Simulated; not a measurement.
Consider the substitution at a C–Si bond: `CC(=S)[SiH](F)Cl` + NH₃ → `CC(N)=S` + `F[SiH2]Cl`.

Calculated with an electronic-structure code (gas phase, PBE0-D4/def2-TZVP geometries, no zero-point term in ΔE). CCSD(T)/CBS is the MP2 limit (def2-TZVPP, def2-QZVPP) plus CCSD(T) − MP2 in def2-TZVPP, frozen cores. This one scheme is used for every species. DFT in def2-TZVPP. One conformer a species, not always the lowest.

```tsv
species	BLYP energy (Eh)
`CC(=S)[SiH](F)Cl`	-1326.51060
NH₃	-56.56118
`CC(N)=S`	-532.18055
`F[SiH2]Cl`	-850.90202
```

(1) Work out ΔE.

Largest T1 diagnostic among the species: 0.016.

Results:

(1) ΔE = (-532.18055) + (-850.90202) − (-1326.51060) − (-56.56118) = -0.01079 Eh = -6.8 kcal/mol. CCSD(T)/CBS gives -2.1 kcal/mol.

Leaving LDA and LC-ωPBE aside and taking each functional with its dispersion term where it has one, the values, not all of them listed here, spread over 2.3 kcal/mol, from r2SCAN0-D4 to BLYP-D4. LDA lies −1.9 kcal/mol from PBE without D4. At CCSD(T), def2-SVP lies −3.8 kcal/mol from the extrapolated value and def2-TZVPP −0.4 kcal/mol. The D4 term adds +2.2 kcal/mol with B3LYP and +1.3 kcal/mol with PBE0; it sums over pairs of atoms, weighted by their polarisabilities, and B3LYP, whose exchange is more repulsive, gets the larger term.

B3LYP here is the variant with VWN-RPA as its local correlation; programs differ in this.

Wall-clock times of runs on species here (4 to 10 atoms): BLYP-D4/def2-TZVPP single point (4 runs), 0.46 to 9.6 s each; PBE0-D4/def2-TZVP vibrational analysis (4 runs), 7.5 s to 8 min each. They ran on 2 to 4 threads of AMD EPYC 7R13 or Arm Neoverse V2 (where recorded). Some hosts were shared, and the program was a development build.
